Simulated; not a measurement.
The numbers below are computed, except where a source is named.
Initial-state core-level shifts of the californium ion Cf+ when its valence configuration changes from [Rn] 5f10 7s1. Code: a radial shooting solver on a logarithmic mesh with Libxc functionals. Model: scalar-relativistic Kohn-Sham, r2SCAN, spin-unpolarised, spherical densities, finite nucleus; meta-GGA in the generalised Kohn-Sham scheme; Fermi nuclear charge, rms radius 5.84 fm (estimated from 0.836 A^(1/3) + 0.57 fm). Shifts are changes of the shell-averaged eigenvalues in eV (positive: less bound); the change of the density at the nucleus, which sets a Mossbauer isomer shift, is in e/bohr^3, on a base of 1.149e+07.

\begin{tabular}{lrrrrr}
valence & 3d & 4p & 4f & 5s & density at nucleus \\ \hline
5f9 6d1 7s1 & -5.763 & -5.738 & -5.767 & -5.670 & +171 \\
5f10 6d1 & +0.970 & +0.971 & +0.968 & +0.980 & -268 \\
5f9 6d1 7s0.5 7p0.5 & -6.589 & -6.565 & -6.593 & -6.499 & +20 \\
5f11 & +6.008 & +6.011 & +6.030 & +6.009 & -371 \\
5f10 7p1 & -1.632 & -1.635 & -1.634 & -1.641 & -269 \\
5f9 6d1.5 7p0.5 & -5.935 & -5.913 & -5.943 & -5.846 & -138 \\
5f9 7s1 7p1 & -8.790 & -8.761 & -8.787 & -8.701 & +197 \\
5f8 6d1.5 7p1.5 & -15.016 & -14.936 & -14.998 & -14.741 & +29 \\
5f8 6d2.5 7p0.5 & -11.925 & -11.851 & -11.915 & -11.654 & +12 \\
\end{tabular}

Timing: 10 timed runs behind this took 0.22 to 0.28 s of wall time each (median 0.24 s), on one thread of Arm Neoverse N1. The hosts were shared with other jobs, which can slow a run.
